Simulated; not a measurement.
Values are calculated unless marked as measured or tabulated.
All-electron atom: Lr I in [Rn] 5f12 7s2 7p3 (not the ground configuration).

Level of theory: Dirac Kohn-Sham, PBE, spin-unpolarised, spherical densities, point nucleus; open shells fill j = l - 1/2 first (a radial shooting solver on a logarithmic mesh with Libxc functionals).

Energy parts (hartree):
total: -37784.2312
kinetic: 50255.8052
electron-nucleus: -101206.9973
Hartree: 13761.2874
exchange-correlation: -594.3264

Orbitals (lengths in bohr, moments of r in powers of bohr; r(90%) holds 90 % of the orbital's charge):
orbital  occ.  eigenvalue (hartree)  r(90%)
1s1/2       2             -5654.528  0.0214
2s1/2       2             -1105.172  0.0750
2p1/2       2             -1068.438  0.0643
2p3/2       4             -816.8489  0.0801
3s1/2       2             -289.0972   0.183
3p1/2       2             -272.6056   0.175
3p3/2       4             -212.9295   0.204
3d3/2       4             -188.4375   0.181
3d5/2       6             -177.2881   0.189
4s1/2       2             -78.83708   0.380
4p1/2       2             -71.20934   0.380
4p3/2       4             -54.79229   0.435
4d3/2       4             -43.19826   0.435
4d5/2       6             -40.34694   0.451
4f5/2       6             -25.07366   0.440
4f7/2       8             -24.26764   0.447
5s1/2       2             -19.02296   0.753
5p1/2       2             -15.83413   0.780
5p3/2       4             -11.46276   0.897
5d3/2       4              -6.90126   0.991
5d5/2       6              -6.25922    1.03
6s1/2       2              -3.19407    1.62
6p1/2       2              -2.18814    1.80
6p3/2       4              -1.42454    2.15
5f5/2       6              -1.14613    1.43
5f7/2       6              -1.03989    1.48
7s1/2       2              -0.36599    4.19
7p1/2       2              -0.17537    5.27
7p3/2       1              -0.10331    6.56

The highest occupied level is 7p3/2 at -2.811 eV. The density falls to 0.001 e/bohr^3 at r = 5.45 bohr. Summed over all electrons, <r^2> = 111.7 bohr^2, which gives a Langevin (diamagnetic) susceptibility term of -88.5 x 10^-6 cm^3/mol.

Run time: the calculation behind this took 0.26 s of wall time on one thread (processor not recorded).
